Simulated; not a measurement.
Reactions of AlClH₇NSi₂ (`[SiH3][N]([SiH3])[AlH][Cl]`).

Gas-phase electronic energies from the program, PBE0-D4/def2-TZVP geometries. CBS: MP2 limit from def2 TZ/QZ plus the TZ coupled-cluster correction, frozen cores. This one scheme is used for every species. def2 core potentials past Kr. For Ge, Mg, Sn outer-core shells are correlated without core-valence functions, which leaves a few kJ/mol of doubt a bond. Scalar relativity is left out up to krypton. One conformer a species, not always the lowest.

Problem. Order these by ΔE at CCSD(T)/CBS, lowest first. (An estimate is asked.)
A. `[SiH3][N]([SiH3])[AlH][Cl]` + `C[S][MgH]` → `C[S][AlH][Cl]` + `[MgH][N]([SiH3])[SiH3]`
B. `[SiH3][N]([SiH3])[AlH][Cl]` + `[SiH3][GeH3]` → `[SiH3][AlH][Cl]` + `[SiH3][N]([SiH3])[GeH3]`
C. `[SiH3][N]([SiH3])[AlH][Cl]` + `N=C=O` → `O=C=[N][AlH][Cl]` + `[SiH3]N[SiH3]`
D. `[SiH3][N]([SiH3])[AlH][Cl]` → `[NH2][AlH][SiH2][SiH2]Cl`
E. `[SiH3][N]([SiH3])[AlH][Cl]` + `[CH3][Al]1[SiH2][SiH2]1` → `[Cl][AlH][Al]1[SiH2][SiH2]1` + `CN([SiH3])[SiH3]`
F. `[SiH3][N]([SiH3])[AlH][Cl]` → `[SiH3][NH][AlH][SiH2]Cl`
G. `[SiH3][N]([SiH3])[AlH][Cl]` + `CC(C)(C)Cl` → `[Cl][AlH][Cl]` + `CC(C)(C)N([SiH3])[SiH3]`
H. `[SiH3][N]([SiH3])[AlH][Cl]` + `[OH][Sn][OH]` → `[OH][Sn][O][SiH3]` + `[SiH3][NH][AlH][Cl]`

Solution. H (-0.51 eV), C (-0.38 eV), G (-0.25 eV), A (+0.09 eV), B (+1.11 eV), F (+1.33 eV), D (+1.67 eV), E (+1.77 eV).

Largest T1 diagnostic: 0.018, for `N=C=O`.

Wall times of runs on species here: PBE0-D4/def2-TZVP vibrational analysis (19 runs), 11 s to 4 min each. They ran on 2 to 4 threads of various AMD EPYC, Arm Neoverse and Intel Xeon processors (where recorded), plus one NVIDIA H100 GPU for one of the runs. Some shared hosts and GPUs; development build.
